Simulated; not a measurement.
Reactions of CH6BClSn, SMILES `ClB[CH2][SnH3]`.

Gas-phase electronic energies from the program, PBE0-D4/def2-TZVP geometries. CBS: MP2 limit from def2 TZ/QZ plus the TZ coupled-cluster correction, frozen cores. This one scheme is used for every species. Elements past krypton have def2 core potentials. For Sn outer-core shells are correlated without core-valence functions, which leaves a few kJ/mol of doubt a bond. One conformer a species, not always the lowest.

Q: Order these by ΔE at CCSD(T)/CBS, lowest first. (Best estimate.)
A. `ClB[CH2][SnH3]` + `[SiH3]S` → `[SiH3][S][SnH3]` + `CBCl`
B. `ClB[CH2][SnH3]` + `C1[SiH2][SiH2]1` → `ClB[SiH]1C[SiH2]1` + `[CH3][SnH3]`
C. `ClB[CH2][SnH3]` + `O=CO` → `O=C[O][SnH3]` + `CBCl`
D. `ClB[CH2][SnH3]` + `OCS` → `SCOBCl` + `[CH3][SnH3]`

A: D (-110.6 kJ/mol), A (-61.1 kJ/mol), C (-39.5 kJ/mol), B (+31.2 kJ/mol).

Largest T1 diagnostic: 0.017, for `O=C[O][SnH3]`.

Wall times of runs on species here: PBE0-D4/def2-TZVP vibrational analysis (8 runs), 28 s to 2.8 min each. They ran on 2 threads of various AMD EPYC, Arm Neoverse and Intel Xeon processors (where recorded). Some shared hosts; development build.
